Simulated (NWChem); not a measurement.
```json
[
 {"": "A", "SMILES": "O1COC1C#C", "formula": "C4H4O2", "geometry optimised at": "PBE0/def2-SVP"},
 {"": "B", "SMILES": "O=C1C=COC1", "formula": "C4H4O2", "geometry optimised at": "PBE0/def2-SVP"},
 {"": "C", "SMILES": "[Cl][Sn][Cl]", "formula": "SnCl2, singlet", "geometry optimised at": "PBE-D3(BJ)/def2-SVP"},
 {"": "D", "SMILES": "O=C1CC=CO1", "formula": "C4H4O2", "geometry optimised at": "PBE0/def2-SVP"}
]
```

Rank by dipole moment, lowest first, as NWChem gives it at B3LYP/def2-TZVP; def2 core potentials past Kr. Flexible species stand in one conformer each, which need not be the lowest.

A (0.17 D), B (3.09 D), C (3.56 D), D (3.87 D)
